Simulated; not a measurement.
Species: ReO2Cl (charge 0, triplet). 
Geometry from a B3LYP-D3(BJ)/def2-TZVP optimisation:
```xyz
4

Re     0.1219    -0.1618     0.1258
O      1.7175    -0.5229    -0.3562
O     -0.6495    -0.8953     1.4583
Cl    -1.0402     1.3813    -1.0734
```
Charge 0, spin multiplicity 3.

Property: vertical ionisation energy (to the doublet state of charge +1; each state is the SCF solution reached for its spin; the UHF <S^2> is 1.79 for the doublet (pure: 0.75); for the doublet T1 is 0.099; for the triplet the Hartree-Fock reference is unstable and T1 is 0.034), in eV. Correlated levels leave the core frozen; radicals and triplets are spin-unrestricted; no spin-orbit term is included. Frozen are the shells of the preceding noble gas and the d and f shells that filled before the atom's block. In def2 rows, elements after Kr have scalar-relativistic effective core potentials. Basis-set limits of correlation are two-point, X^-3; Hartree-Fock from the larger set.

| level | program | vertical ionisation energy (eV) |
|---|---|---|
| HF/def2-TZVPPD | unnamed code | 8.78 |
| HF/def2-QZVPPD | unnamed code | 8.77 |
| SVWN5/def2-TZVPD | unnamed code | 9.51 |
| PBE/def2-TZVPD | unnamed code | 9.35 |
| r2SCAN/def2-TZVPD | unnamed code | 9.60 |
| B3LYP/def2-TZVPD | unnamed code | 9.73 |
| PBE0/def2-TZVPD | unnamed code | 9.81 |
| BHLYP/def2-TZVPD | unnamed code | 10.09 |
| CAM-B3LYP/def2-TZVPD | unnamed code | 9.98 |
| wB97M-V/def2-TZVPD | unnamed code | 9.91 |
| wB97X-V/def2-TZVPD | unnamed code | 9.91 |
| B2PLYP/def2-TZVPD | unnamed code | 9.87 |
| RI-MP2/def2-TZVPPD | unnamed code | 11.75 |
| RI-MP2/def2-QZVPPD | unnamed code | 11.84 |
| RI-MP2/CBS(def2-TZVPPD,def2-QZVPPD) | unnamed code | 11.92 |
| CCSD/def2-SVPD | unnamed code | 9.65 |
| CCSD(T)/def2-SVPD | unnamed code | 9.65 |
